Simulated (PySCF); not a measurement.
Members of one family of related compounds. Theory: PySCF 2.14.0, density-fitted response routines, TDDFT B3LYP/def2-SVPD, vertical, gas phase, core orbitals frozen in the response. Geometries: GFN2-xTB; one conformer of each isolated species. Triplets are in the Tamm–Dancoff approximation.

Question: Rank by computed lowest singlet excitation energy, lowest first.
A. `C#Cc1ccccn1`
B. `C#C/C=N/C`
C. `C#CCF`
D. `C#CC(F)(F)F`
E. `C#CCCl`
F. `C#Cc1cccs1`
G. `C#CCCC`
H. `C#CCC=C`

Answer: B (4.35 eV), A (4.51 eV), F (4.71 eV), E (5.78 eV), C (6.10 eV), H (6.33 eV), D (6.56 eV), G (6.70 eV).

```
     SMILES  S1 (eV)  LUMO (eV)  T1 (eV)  HOMO (eV)  gap (eV)  f (S1)           S1 mainly
  C#C/C=N/C     4.35      -1.54     3.62      -7.33      5.79   0.001           H→L (99%)
C#Cc1ccccn1     4.51      -1.59     3.60      -7.03      5.43   0.001         H-1→L (99%)
 C#Cc1cccs1     4.71      -1.42     3.13      -6.42      5.00   0.246           H→L (92%)
     C#CCCl     5.78      -0.84     5.03      -8.03      7.18   0.000           H→L (96%)
      C#CCF     6.10      -0.30     5.33      -8.05      7.74   0.000           H→L (96%)
    C#CCC=C     6.33      -0.17     4.57      -7.41      7.23   0.001         H-1→L (82%)
C#CC(F)(F)F     6.56      -0.74     5.32      -9.21      8.48   0.000  H-1/H→L/L+1 (≥85%)
     C#CCCC     6.70       0.40     5.56      -7.45      7.85   0.000       H-1→L+3 (35%)
```

H and L stand for HOMO and LUMO. A slash joins orbitals within 0.01 eV of each other, whose weights are summed (≥ marks a lower bound).

Mean S1 by what the SMILES shows (count): a double or triple bond but no aromatic ring 5.97 eV (6); an aromatic ring 4.61 eV (2).

- `C#C/C=N/C`: Löwdin shares by element: HOMO nitrogen 62%, carbon 24% or more, hydrogen 5% or more; LUMO carbon 56% or more, nitrogen 30%.
- `C#Cc1ccccn1`: Löwdin shares by element: HOMO carbon 66% or more (atoms not listed hold the other 34%); LUMO carbon 46% or more, nitrogen 15% (atoms not listed hold the other 39%).
- `C#Cc1cccs1`: Löwdin shares by element: HOMO carbon 70% or more (atoms not listed hold the other 30%); LUMO carbon 46% or more, sulfur 18% (atoms not listed hold the other 36%).
- `C#CCCl`: Löwdin shares by element: HOMO carbon 76%, chlorine 14%; LUMO carbon 54%, chlorine 38%.
- `C#CCF`: Löwdin shares by element: HOMO carbon 87%, hydrogen 4% or more; LUMO carbon 71%, fluorine 12% (atoms not listed hold the other 17%).
- `C#CCC=C`: Löwdin shares by element: HOMO carbon 85% or more (atoms not listed hold the other 15%); LUMO carbon 69% or more, hydrogen 6% or more (atoms not listed hold the other 25%).
- `C#CC(F)(F)F`: Löwdin shares by element: HOMO (one of a set within 0.03 eV) carbon 86% or more; LUMO (one of a set within 0.03 eV) carbon 77%, hydrogen 9%.
- `C#CCCC`: Löwdin shares by element: HOMO (one of a set within 0.03 eV) carbon 91% or more; LUMO carbon 52% or more (atoms not listed hold the other 48%).

Timing: 8 timed runs behind this (TDDFT B3LYP/def2-SVPD; inputs of 7 to 13 atoms) took 4 to 30 s of wall time each (median 13 s), on one thread (processor not recorded).
